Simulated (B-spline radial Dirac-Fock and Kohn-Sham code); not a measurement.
## Binding energies of Pa⁷⁴⁺

System: protactinium as Pa⁷⁴⁺ in the configuration [Ne] 3s2 3p5; nuclear rms radius 5.6995 fm (A = 231).

Calculated with a radial finite-basis atomic code, using Dirac-Fock energy differences between relaxed states, corrected for Breit and QED terms. Correlation and solid-state effects are left out. Energies are counted from the vacuum level. Subshells whose hole state is unreliable or did not converge are left out.

All terms are in eV, carry their sign (relaxation lowers the binding energy) and add up to the binding energy; ⟨r⟩ is the mean radius of the orbital in the initial state.

| subshell | −ε (Koopmans) | relaxation | Gaunt | retardation | QED | binding energy | ⟨r⟩ (bohr) |
| --- | --- | --- | --- | --- | --- | --- | --- |
| K (1s) | 119966.2 | -39.01 | -510.53 | 48.74 | -246.78 | 119218.6 | 0.014 |
| L1 (2s) | 27594.6 | -8.36 | -61.23 | 4.48 | -41.49 | 27488.0 | 0.057 |
| L2 (2p1/2) | 26859.2 | -11.54 | -99.30 | 8.00 | -3.37 | 26753.0 | 0.046 |
| M1 (3s) | 10909.6 | -1.02 | -15.35 | 1.58 | -11.18 | 10883.7 | 0.141 |
| M2,3 (3p) | 9968.2 | -1.08 | -18.83 | 3.68 | -1.77 | 9950.2 | 0.146 |

For the deepest level, K (1s), the Breit terms make up -0.387 % of the binding energy, QED -0.207 % and orbital relaxation -0.033 %.

Going to the tabulated ground configuration of the next ion removes an electron from M2,3 (3p), computed at 9950.2 eV. NIST lists 9620 ± 90 eV as the ionisation energy of this species (theoretical), -330.19 eV from the computed value. Where a p, d or f shell is open in either ion the computed value averages over both j values and all terms, while the table refers to the lowest levels; that difference holds spin-orbit splitting (largest in heavy or highly charged ions), term energies where several electrons share open shells, and correlation, and it can reach 10 % or more.
